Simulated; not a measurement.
Reactions of `CN=CF`.

Isolated molecules relaxed with PBE0-D4/def2-TZVP; ΔE leaves out vibrations. CCSD(T)/CBS adds triple-zeta CCSD(T) − MP2 to the extrapolated MP2 energy (def2 sets, frozen cores). This one scheme is used for every species, atoms too. Double bonds are as drawn, so ΔE can hold a change between cis and trans. Functionals use def2-TZVPP. No spin–orbit coupling; open shells (•) take unrestricted orbitals. Spin–orbit coupling would lower the free atoms: a little for C, F. Elements past krypton have def2 core potentials. For Sn outer-core shells are correlated without core-valence functions, so the limit isn't a true one: a few kJ/mol of doubt a bond, and 10 to 20 or more in all where bonds break to atoms. One conformer a species, not always the lowest. Close contacts that the SMILES don't draw, and that count in the energies: O···B 1.68 Å in `BCO`.

| reaction | CCSD(T)/CBS(def2) (eV) |
| --- | --- |
| `C/N=C\F` → 2 C• + F• + 4 H• + N• | ? |
| `C/N=C\F` + `BCO` → `BCO/C=N/C` + H–F | -0.43 |
| `C/N=C\F` + `[CH3][SnH]([OH])[OH]` → `C[O][SnH]([CH3])[OH]` + `N=CF` | 0.45 |
| `C/N=C\F` → `CC(=N)F` | ? |
| `C/N=C\F` + NH₃ → `C/N=C\N` + H–F | -0.26 |
| `C/N=C\F` → `N/C=C\F` | 0.16 |
| `C/N=C\F` → `N=CCF` | ? |
| `C/N=C\F` + `S[Si]S` → `CS[Si]S` + `N=CF` | -0.12 |
| `C/N=C\F` → `C=NCF` | 0.23 |
| `C/N=C\F` → `[CH2]` (triplet) + `N=CF` | 4.30 |

Q: Fill in the missing values. (An estimate is asked.)

A: the program gave: `C/N=C\F` → 2 C• + F• + 4 H• + N•: +32.39 eV; `C/N=C\F` → `CC(=N)F`: -0.49 eV; `C/N=C\F` → `N=CCF`: +0.13 eV.

Largest T1 diagnostic: 0.015, for `S[Si]S`.

Wall-clock times of runs on species here (2 to 14 atoms): PBE0-D4/def2-TZVPP single point (16 runs), 0.15 to 47 s each on 2 to 4 threads, plus one NVIDIA H100 GPU for one of the runs; PBE0-D4/def2-TZVP vibrational analysis (13 runs), 1.2 s to 1.7 min each on 2 to 4 threads. They ran on various AMD EPYC, Arm Neoverse and Intel Xeon processors (where recorded). Some hosts and some GPUs were shared, so the times are rough. The program was a development build.
